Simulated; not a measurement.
Calculated with an electronic-structure code (gas phase, PBE0-D4/def2-TZVP geometries, no zero-point term in ΔE). CCSD(T)/CBS is the MP2 limit (def2-TZVPP, def2-QZVPP) plus CCSD(T) − MP2 in def2-TZVPP, frozen cores. This one scheme is used for every species. DFT in def2-TZVPP. B3LYP here is the variant with VWN-RPA as its local correlation; programs differ in this. Each species was taken in one conformer, which may not be the lowest.

Reaction (ligand exchange at the Si–O bond): `CO[SiH2]O[SiH](O)F` + `CCO` → `CCO[SiH2]OC` + `O[SiH](O)F`

`CO[SiH2]O[SiH](O)F`:

```xyz
14

C     2.113    0.482    0.901
O     0.814    0.297    0.375
Si   -0.150   -0.974    0.796
O    -1.473   -0.846   -0.139
Si   -2.003    0.075   -1.377
O    -1.155    1.453   -1.460
F    -1.822   -0.774   -2.708
H     2.078    0.704    1.972
H     2.736   -0.405    0.742
H     2.574    1.325    0.386
H    -0.535   -0.880    2.224
H     0.561   -2.248    0.531
H    -3.435    0.359   -1.235
H    -0.303    1.432   -1.006
```

`CCO`:

Cartesian coordinates in Å:
```
C 0.801 -0.323 -0.296
C -0.491 0.445 -0.124
O -1.422 -0.225 0.702
H 1.476 0.201 -0.979
H 0.606 -1.319 -0.698
H 1.322 -0.436 0.660
H -0.991 0.566 -1.088
H -0.285 1.454 0.261
H -1.016 -0.363 1.562
```

`CCO[SiH2]OC`:

Z-matrix (Å, degrees):
```
C
C 1 1.508
H 1 1.093 2 110.4
H 1 1.092 2 110.6 3 120.1
H 1 1.092 2 110.5 3 -120.0
O 2 1.417 1 109.5 3 179.0
H 2 1.098 1 110.3 3 -59.8
H 2 1.097 1 110.4 3 58.5
Si 6 1.636 2 123.7 1 161.0
O 9 1.637 6 113.7 2 67.0
H 9 1.483 6 110.5 2 -49.9
H 9 1.483 6 104.5 2 -172.6
C 10 1.409 9 123.4 6 66.1
H 13 1.097 10 111.7 9 45.9
H 13 1.095 10 111.2 9 -75.3
H 13 1.091 10 108.4 9 165.3
```

`O[SiH](O)F`:

Cartesian coordinates in Å:
```
O 1.004 -0.098 -0.911
Si -0.193 0.317 0.114
O -1.265 -0.895 0.178
F 0.464 0.600 1.540
H 1.852 0.340 -0.826
H -0.924 1.532 -0.270
H -0.940 -1.797 0.176
```

| level | ΔE (kJ/mol) | difference from CCSD(T)/CBS |
| --- | --- | --- |
| PBE-D4 | 15.3 | -3.5 |
| PBE0-D4 | 17.9 | -0.9 |
| ωB97X-V | 17.6 | -1.2 |
| ωB97M-V | 17.5 | -1.3 |
| B2PLYP | 16.0 | -2.8 |
| r2SCAN | 17.4 | -1.4 |
| B3LYP | 15.2 | -3.6 |
| HF/def2-TZVPP | 18.9 | 0.1 |
| MP2/def2-TZVPP | 16.5 | -2.3 |
| CCSD/def2-TZVPP | 18.5 | -0.3 |
| CCSD(T)/def2-TZVPP | 18.2 | -0.6 |
| HF/def2-QZVPP | 19.8 | 1.0 |
| MP2/def2-QZVPP | 17.1 | -1.7 |
| SCS-MP2/def2-QZVPP | 17.5 | -1.3 |
| HF/CBS(def2) | 19.9 | 1.1 |
| MP2/CBS(def2) | 17.1 | -1.7 |
| CCSD(T)/CBS | 18.8 | 0 |

Largest T1 diagnostic among the species: 0.012.

The D4 term adds +3.1 kJ/mol with B3LYP and +1.6 kJ/mol with PBE0; it sums over pairs of atoms, weighted by their polarisabilities, and B3LYP, whose exchange is more repulsive, gets the larger term.

CCSD(T)/CBS has its own doubt, a few kJ/mol and more with outer-core shells, so smaller differences from it don't rank the levels.

Wall-clock times of runs on species here (7 to 16 atoms): PBE0-D4/def2-TZVPP single point (4 runs), 1.6 to 4 s each on 2 to 3 threads, plus one NVIDIA H100 GPU for 2 of the runs; wB97X-V/def2-TZVPP single point (4 runs), 3.4 to 12 s each on 2 to 3 threads, plus one NVIDIA H100 GPU for 2 of the runs; MP2/def2-QZVPP single point (3 runs), 3.2 to 15 s each on 2 to 3 threads, plus one NVIDIA H100 GPU for 2 of the runs; CCSD(T)/def2-QZVPP single point, 5.5 s on one NVIDIA H100 GPU, with 2 threads; CCSD(T)/def2-TZVPP single point (4 runs), 2.9 to 30 s each on 2 to 3 threads, plus one NVIDIA H100 GPU for 3 of the runs; PBE0-D4/def2-TZVP vibrational analysis (3 runs), 54 to 77 s each on 2 to 3 threads, plus one NVIDIA H100 GPU for one of the runs. The processor was AMD EPYC 7R13 (where recorded). Some hosts and some GPUs were shared, so the times are rough. The program was a development build.
